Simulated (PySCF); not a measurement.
Species: C3H10FSi2 (doublet state).
Cartesian coordinates in Å at the GFN2-xTB level; atoms count from 1:
```xyz
16
C3H10FSi2 angstrom
F     -2.3086   -1.1825    0.4753
C     -1.6661   -0.9001   -0.7109
C     -0.4625   -0.0034   -0.4637
Si    -1.0211    1.5339    0.5328
C      0.6642   -0.7948    0.2044
Si     2.2192    0.2281    0.5935
H     -1.3823   -1.8670   -1.1445
H     -2.4085   -0.4153   -1.3545
H     -0.1144    0.3267   -1.4507
H     -0.1735    2.6882    0.2422
H     -2.4396    1.8154    0.3344
H      0.9397   -1.6334   -0.4442
H      0.2788   -1.2365    1.1268
H      2.5477    1.0638   -0.5661
H      3.3319   -0.6900    0.8487
H      1.9875    1.0758    1.7649
```

The hyperfine couplings belong to this conformer and change with its torsions.

As a line formula: `FC[C@@H]([SiH2])C[SiH3]` [radical].

Method used: UKS B3LYP, pcH-1 on C F H Si, non-relativistic, mean-field spin-orbit, GIAO in PySCF. The structure is a single GFN2-xTB conformer in the gas phase; no vibrational or solvent corrections. Couplings are sensitive to structure, and on GFN2-xTB geometries they can be far from those on DFT ones, by a factor of two or more for some ions and for spin on atoms past the first row. The SCF solution wasn't tested for stability.

(1) Break the g tensor into its mass correction, gauge correction and orbital-Zeeman/spin–orbit terms.

(2) What effective moment and Curie constant follow for a powder?

(3) At 34.004 GHz, how far is the centre of the isotropic spectrum from where a free electron (g = 2.002319) resonates?

(4) In a frozen sample, at which fields do the three g values resonate at 9.5, 34, 94 and 263 GHz (hyperfine left aside), and which band first spreads them over more than twice a line width of 1.0 mT?

## Answers

(1) 
```json
{"Δg (ppm)": "relativistic mass correction", "1": "-130", "2": "-130", "3": "-130"}
{"Δg (ppm)": "gauge correction", "1": "5", "2": "35", "3": "42"}
{"Δg (ppm)": "orbital Zeeman/spin–orbit", "1": "80", "2": "1758", "3": "2223"}
{"Δg (ppm)": "total", "1": "-45", "2": "1663", "3": "2135"}
```

So g = 2.00227, 2.00398, 2.00445 and g_iso = 2.00357; the tensor is rhombic: the two nearest values differ by 22 % of g3 − g1. 

(2) With the mean of g² = 4.0143 and S(S+1) = 0.75: μ_eff = √(⟨g²⟩S(S+1)) = 1.735 μB and χT = 0.12505·⟨g²⟩·S(S+1) = 0.376 cm³ K/mol (cgs; spin-Hamiltonian part alone).

(3) B = hν/(g μB) with μB/h = 13.99624 MHz/mT gives 1213.35 mT for the free electron and 1212.59 mT at g_iso, 0.76 mT lower.

(4) 
```tsv
band	GHz	B(g3) mT	B(g2) mT	B(g1) mT	spread mT
X	9.5	338.62	338.70	338.99	0.37
Q	34.0	1211.91	1212.20	1213.23	1.32
W	94.0	3350.58	3351.37	3354.23	3.65
J	263.0	9374.50	9376.71	9384.70	10.21
```

The spread grows in proportion to the frequency. W band is the first where it exceeds 2.0 mT.

The largest Mulliken spin population is on Si4 (+0.99). The angles at Si4 add up to 335.4°, so it is pyramidal.

The HOMO–LUMO gaps are 6.04 eV among the α and 5.65 eV among the β orbitals.

On Arm Neoverse V1, one thread, shared host with 32 logical CPUs at a one-minute load of 27, this took 85 s of wall time (grids of density and orbitals included) and 0.97 GiB of memory at its peak.
